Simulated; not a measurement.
Reactions of CH$_{6}$GeOSi, SMILES `[CH3][GeH]1[O][SiH2]1`.

Computed with an electronic-structure code on PBE0-D4/def2-TZVP structures; ΔE is electronic, products minus reactants. CCSD(T)/CBS is the MP2 limit (def2-TZVPP, def2-QZVPP) plus CCSD(T) − MP2 in def2-TZVPP, frozen cores. This one scheme is used for every species. Functionals use def2-TZVPP. Triplets are unrestricted, without spin–orbit coupling. For Ge outer-core shells are correlated without core-valence functions, which leaves a few kJ/mol of doubt a bond. Scalar relativity is left out up to krypton. Each species was taken in one conformer, which may not be the lowest.

| reaction | CCSD(T)/CBS(def2) (kcal/mol) |
| --- | --- |
| `[CH3][GeH]1[O][SiH2]1` + `N[SiH2]B(O)Cl` → `[NH2][GeH]1[O][SiH2]1` + `C[SiH2]B(O)Cl` | 6.5 |
| `[CH3][GeH]1[O][SiH2]1` + H₂O → `[OH][GeH]1[O][SiH2]1` + CH₄ | ? |
| `[CH3][GeH]1[O][SiH2]1` → `[CH2]` (triplet) + `[O]1[SiH2][GeH2]1` | 113.6 |
| `[CH3][GeH]1[O][SiH2]1` → `[SiH3][GeH]1[CH2][O]1` | 41.5 |
| `[CH3][GeH]1[O][SiH2]1` → `O=[CH][GeH2][SiH3]` | 37.1 |

Question: Fill in the missing values. (Best estimate.)

Answer: The calculation gave: `[CH3][GeH]1[O][SiH2]1` + H₂O → `[OH][GeH]1[O][SiH2]1` + CH₄: -10.2 kcal/mol.

Largest T1 diagnostic: 0.015, for `[SiH3][GeH]1[CH2][O]1`.

Wall times of runs on species here (3 to 11 atoms): PBE0-D4/def2-TZVPP single point (11 runs), 0.2 to 4.7 s each; CCSD(T)/def2-TZVPP single point (11 runs), 0.3 s to 3.4 min each. They ran on 2 to 4 threads of various AMD EPYC and Arm Neoverse processors (where recorded). Some hosts were shared, and the program was a development build.
